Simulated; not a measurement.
Reactions of GeH$_{4}$OSSe, SMILES `[OH][GeH]([SH])[SeH]`.

Gas-phase electronic energies from the program, PBE0-D4/def2-TZVP geometries. CBS: MP2 limit from def2 TZ/QZ plus the TZ coupled-cluster correction, frozen cores. This one scheme is used for every species. DFT in def2-TZVPP. For Ge, Se outer-core shells are correlated without core-valence functions, which leaves a few kJ/mol of doubt a bond. Scalar relativity is left out up to krypton. Each species was taken in one conformer, which may not be the lowest. Close contacts that the SMILES don't draw, and that count in the energies: Se···B 2.25 Å in `B[SiH](F)[SeH]`.

```
                                                                          reaction  CCSD(T)/CBS(def2) (kcal/mol)
     `[OH][GeH]([SH])[SeH]` + `O[SiH]1CN1` → `O[Si]1([SeH])CN1` + `[OH][GeH2][SH]`                             ?
                      `[OH][GeH]([SH])[SeH]` + CH₄ → `[CH3][GeH]([OH])[SeH]` + H₂S                          13.7
                        `[OH][GeH]([SH])[SeH]` + H–F → `[OH][GeH]([F])[SH]` + H₂Se                          -0.8
                             `[OH][GeH]([SH])[SeH]` + H₂ → `[OH][GeH2][SH]` + H₂Se                          11.3
   `[OH][GeH]([SH])[SeH]` + `[F][AlH][F]` → `[F][Al]([F])[SeH]` + `[OH][GeH2][SH]`                         -11.7
`[OH][GeH]([SH])[SeH]` + `C[SiH](C)C#N` → `[CH3][GeH]([OH])[SeH]` + `C[SiH](S)C#N`                          -0.2
              `[OH][GeH]([SH])[SeH]` + `N=CCl` → `N=C(Cl)[SeH]` + `[OH][GeH2][SH]`                             ?
                    `[OH][GeH]([SH])[SeH]` + SiH₄ → `[OH][GeH]([SiH3])[SH]` + H₂Se                             ?
         `[OH][GeH]([SH])[SeH]` + `B[SiH2]F` → `B[SiH](F)[SeH]` + `[OH][GeH2][SH]`                          -4.7
                      `[OH][GeH]([SH])[SeH]` + NH₃ → `[NH2][GeH]([OH])[SH]` + H₂Se                          11.9
```

(1) Fill in the missing values. (Estimate.)

Largest T1 diagnostic: 0.013, for `[F][AlH][F]`.

## Answers

(1) The program gave: `[OH][GeH]([SH])[SeH]` + `O[SiH]1CN1` → `O[Si]1([SeH])CN1` + `[OH][GeH2][SH]`: +1.3 kcal/mol; `[OH][GeH]([SH])[SeH]` + `N=CCl` → `N=C(Cl)[SeH]` + `[OH][GeH2][SH]`: +24.4 kcal/mol; `[OH][GeH]([SH])[SeH]` + SiH₄ → `[OH][GeH]([SiH3])[SH]` + H₂Se: +11.5 kcal/mol.

Wall-clock times of runs on species here (2 to 12 atoms): PBE0-D4/def2-TZVPP single point (23 runs), 0.05 to 4.6 s each; PBE0-D4/def2-TZVP relaxation (23 runs), 0.15 s to 2.2 min each; PBE0-D4/def2-TZVP vibrational analysis (18 runs), 0.15 s to 2.9 min each; CCSD(T)/def2-TZVPP single point (23 runs), 0.1 s to 4.5 min each. They ran on 2 to 4 threads of various AMD EPYC, Arm Neoverse and Intel Xeon processors (where recorded). Some hosts were shared, and the program was a development build.
